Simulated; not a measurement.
Neutral moscovium, configuration [Rn] 5f13.5 6d10 7s2 7p3.5 (fractional occupations, a model configuration). Calculated with a radial shooting solver on a logarithmic mesh with Libxc functionals: Dirac Kohn-Sham, PBE, spin-unpolarised, spherical densities, finite nucleus; open shells fill j = l - 1/2 first; Fermi nuclear charge, rms radius 6.1 fm (estimated from 0.836 A^(1/3) + 0.57 fm).

Normalised radial functions P(r) = r R(r) (large component), r in bohr:

| r | 7p1/2 |
|---|---|
| 0.0009876 | 0.0192 |
| 0.001609 | 0.0271 |
| 0.002621 | 0.0383 |
| 0.00427 | 0.0543 |
| 0.006956 | 0.0747 |
| 0.01133 | 0.0931 |
| 0.01846 | 0.0881 |
| 0.03007 | 0.0233 |
| 0.04899 | -0.0945 |
| 0.0798 | -0.1028 |
| 0.13 | 0.1175 |
| 0.2118 | 0.0824 |
| 0.345 | -0.2413 |
| 0.562 | 0.1673 |
| 0.9156 | 0.2386 |
| 1.492 | -0.5240 |
| 2.43 | -0.6897 |
| 3.958 | -0.3068 |
| 6.448 | -0.0528 |
| 10.5 | -0.0024 |

7p1/2: eigenvalue -8.440 eV, 5 radial nodes at r = 0.0334, 0.103, 0.236, 0.492, 1.08 bohr, <r> = 2.48 bohr, 90 % of the charge inside 3.68 bohr.

The run behind this took 0.25 s on one thread of Intel Xeon Platinum 8488C. The host was shared with other jobs, which can slow a run.
